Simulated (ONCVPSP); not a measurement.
Cutoff test, nickel (Ni), ONCV

```
Element                 : Ni (Z = 28)
Generator               : ONCVPSP 4.0.1
Type                    : optimised norm-conserving Vanderbilt (ONCV)
Functional              : PBE
Relativity              : scalar-relativistic
Frozen core             : [Ar]
Valence charge          : 10
Reference configuration : 3d8 4s2
Partial waves           : 4s: rc 1.75 bohr, ncon 5, nbas 8, qcut 4 1/bohr, 1 projector; p scattering state at 0.04 Ha: rc 1.70 bohr, ncon 4, nbas 8, qcut 4.5 1/bohr, 2 projectors, debl 1.9 Ha; 3d: rc 1.10 bohr, ncon 4, nbas 9, qcut 16.6 1/bohr, 2 projectors, debl 1.7 Ha
Local potential         : polynomial inside 1.05 bohr (lpopt 3, dvloc0 3 Ha)
Core correction         : Teter function, fcfact 6, rcfact 1.3
```

Question: For each optimised wave give the share of its norm inside rc, the residual kinetic energy above qcut (Ha) and the cutoffs (Ha) for errors of 10, 1, 0.1 and 0.01 mHa per electron.

Answer:

| wave | norm inside rc | residual KE | 10 mHa | 1 mHa | 0.1 mHa | 0.01 mHa |
| --- | --- | --- | --- | --- | --- | --- |
| 4s | 0.156 | 3.4e-03 | 3.1 | 37.7 | 51.4 | 58.5 |
| p projector 1 | 0.082 | 2.4e-03 | 1.3 | 30.8 | 68.0 | 91.1 |
| p projector 2 | 0.202 | 5.6e-02 | 19.1 | 85.0 | 98.8 | 144.5 |
| 3d | 0.667 | 3.8e-07 | 76.3 | 92.7 | 105.6 | 116.4 |
| d projector 2 | 0.121 | 2.8e-08 | 71.3 | 89.6 | 104.6 | 116.4 |

The occupied waves need 93 Ha and 106 Ha for 1 and 0.1 mHa. Note: ghosts flagged at negative energy: s at -10.0 eV, p at -49.6 eV; no localised positive-energy state flagged. A true bound ghost makes a file unfit for plane-wave use. 3 of 4 tests not solved or not reliable.

The ONCVPSP run behind this took 3.7 s of wall time on one thread (processor not recorded).
